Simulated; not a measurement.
Isoelectronic series with 43 electrons, each ion in its NIST ground configuration. Method: scalar-relativistic Kohn-Sham, BLYP, spin-polarised, spherical densities, finite nucleus; open shells are filled with parallel spins first (spin-orbit coupling, left out, can overturn this in heavy ions); Fermi nuclear charge, rms radius of each element as measured or else 0.836 A^(1/3) + 0.57 fm; computed with a radial shooting solver on a logarithmic mesh with Libxc functionals. Total energies (hartree) and mean radii <r> (bohr) (* marks an orbital that is empty in some or all of the ions):

| ion | configuration | E (hartree) | 5s up* | 4f down* | 4f up* | 4d down | 4d up |
|---|---|---|---|---|---|---|---|
| Rf61+ | [Kr] 4d7 | -35499.1289 | 0.4250 | 0.2397 | 0.2399 | 0.2627 | 0.2626 |
| Sg63+ | [Kr] 4d7 | -37229.1733 | 0.4115 | 0.2332 | 0.2334 | 0.2558 | 0.2557 |
| Hs65+ | [Kr] 4d7 | -39022.2306 | 0.3987 | 0.2271 | 0.2273 | 0.2492 | 0.2491 |
| Ds67+ | [Kr] 4d7 | -40879.1805 | 0.3864 | 0.2212 | 0.2214 | 0.2430 | 0.2429 |

Time and hardware: 4 timed runs behind this took 0.16 to 0.17 s of wall time each, on one thread (processor not recorded).
